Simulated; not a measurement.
C$_{3}$H$_{9}$BO, SMILES `CCB(C)O` at its PBE0-D4/def2-TZVP geometry, where that method's forces vanish. Charge 0, multiplicity 1.

```xyz
14

C    -1.0384   -1.6347   -0.2451
C    -0.7549   -0.2533    0.3305
B     0.5642    0.4641   -0.1614
C     1.0335    1.8392    0.4319
O     1.3573   -0.1022   -1.1137
H    -1.1364   -1.6059   -1.3358
H    -1.9676   -2.0605    0.1402
H    -0.2407   -2.3446   -0.0031
H    -1.5927    0.4237    0.1146
H    -0.7282   -0.2965    1.4271
H     1.7628    2.3457   -0.2032
H     1.5145    1.6632    1.4022
H     0.1984    2.5170    0.6285
H     1.0282   -0.9551   -1.4126
```

Q: What forces (eV/Å) does r2SCAN-D4/def2-TZVPP give on these atoms? (Estimate.)

A: Computed: 
```
C1  -0.041 -0.135 -0.048
C2   0.033  0.117  0.044
B3  -0.108  0.080  0.129
C4  -0.001  0.008 -0.015
O5   0.133 -0.054 -0.131
H6   0.008  0.000  0.014
H7   0.012 -0.003 -0.009
H8  -0.007  0.011 -0.009
H9  -0.006 -0.002  0.015
H10 -0.016  0.007  0.004
H11 -0.007 -0.003  0.021
H12 -0.009  0.015 -0.014
H13  0.023 -0.008  0.010
H14 -0.014 -0.034 -0.010
```

Wall times of runs on this molecule (14 atoms): PBE0-D4/def2-TZVPP single point, 3 s; r2SCAN-D4/def2-TZVPP single point, 5.5 s; PBE0-D4/def2-TZVP relaxation, 35 s; PBE0-D4/def2-TZVP vibrational analysis, 3.1 min. They ran on 4 threads of Arm Neoverse V2. The hosts were shared, and the program was a development build.
